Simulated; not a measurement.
Born–Oppenheimer molecular dynamics of CH₆BFN₂O (12 atoms, charge 0, multiplicity 1). It goes on from the last frame of an earlier run, with new velocities.

Theory: UKS revPBE/STO-3G.

```
ensemble        : NVT, Langevin thermostat
time step       : 1 fs
steps asked     : 332
set temperature : 2000 K
friction        : 0.01 /fs
seed            : 52878
```

First frame:

```xyz
12
Properties=species:S:1:pos:R:3
N -0.533 -1.255 0.774
B 0.658 -0.490 0.594
O 1.824 -0.911 1.350
N 0.597 0.694 -0.357
C -0.627 0.806 -1.150
F -1.821 0.731 -0.346
H -0.681 -2.019 1.440
H -1.424 -0.795 0.509
H 2.593 -0.363 0.981
H 0.911 1.646 -0.029
H -0.695 -0.084 -1.903
H -0.774 1.792 -1.679
```

Problem. What does the run give?

Solution. The run went to its last step.

```
steps done                                               : 332
time covered                                             : 332 fs
mean temperature over the second half                    : 1819 K
spread of the potential energy over the second half      : 50.3 meV per atom
mean potential energy of the second half above the start : 197.8 meV per atom
```

A run of 0.33 ps of so small a system gives no equilibrium averages. Limits of this set-up: minimal basis.

Problem. What happens to the structure?

Solution. The same pairs are bonded in the first frame and the last. Pairs count as bonded within 1.25 times the sum of covalent radii (0.12 Å more for H–H). Another seed would give other details.

Problem. How do temperature and energy run in time?

Solution. 
```
time (fs)  T (K)  potential energy less start (eV)
      0.0   1833                             0.000
     27.0   1424                             1.052
     54.0   1851                             1.458
     81.0   1591                             1.856
    108.0   1498                             1.910
    135.0   1748                             2.588
    162.0   1246                             2.362
    189.0   1734                             1.418
    216.0   1470                             1.962
    243.0   1519                             3.120
    270.0   2290                             2.292
    297.0   2499                             2.221
    324.0   2121                             2.151
```

Run time: 17 min on 1 thread of Arm Neoverse V2 (shared host), peak memory 0.12 GiB.
